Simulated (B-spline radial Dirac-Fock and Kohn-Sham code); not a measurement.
**Magnetic form factor of the 6d shell of Hs**

System: atomic hassium, configuration [Rn] 5f14 6d6 7s2 (predicted ground configuration).

Level of theory: configuration-average Dirac-Fock orbitals; a radial atomic solver. ⟨j_K⟩ is the integral of the 6d radial density with the spherical Bessel function j_K(4πsr), s = sin θ/λ.

| s (Å⁻¹) | ⟨j0⟩ | ⟨j2⟩ | ⟨j4⟩ |
| --- | --- | --- | --- |
| 0 | 1.0000 | 0.0000 | 0.0000 |
| 0.05 | 0.9123 | 0.0343 | 0.0006 |
| 0.1 | 0.6967 | 0.1110 | 0.0072 |
| 0.15 | 0.4485 | 0.1815 | 0.0253 |
| 0.2 | 0.2389 | 0.2170 | 0.0519 |
| 0.25 | 0.0942 | 0.2152 | 0.0787 |
| 0.3 | 0.0105 | 0.1876 | 0.0991 |
| 0.35 | -0.0276 | 0.1477 | 0.1099 |
| 0.4 | -0.0368 | 0.1060 | 0.1113 |
| 0.45 | -0.0303 | 0.0688 | 0.1050 |
| 0.5 | -0.0176 | 0.0391 | 0.0934 |
| 0.6 | 0.0071 | 0.0038 | 0.0636 |
| 0.7 | 0.0193 | -0.0071 | 0.0354 |
| 0.8 | 0.0200 | -0.0050 | 0.0151 |
| 0.9 | 0.0146 | 0.0011 | 0.0033 |
| 1 | 0.0078 | 0.0066 | -0.0016 |
| 1.1 | 0.0023 | 0.0098 | -0.0021 |
| 1.2 | -0.0010 | 0.0104 | -0.0004 |
| 1.4 | -0.0021 | 0.0072 | 0.0042 |
| 1.6 | 0.0003 | 0.0028 | 0.0063 |

Radial moments of the shell: ⟨r²⟩ = 5.015, ⟨r⁴⟩ = 48.28, ⟨r⁶⟩ = 854.4 in powers of bohr.

Values without a named source are computed, but for edge energies of neutral atoms, which are taken from tables.
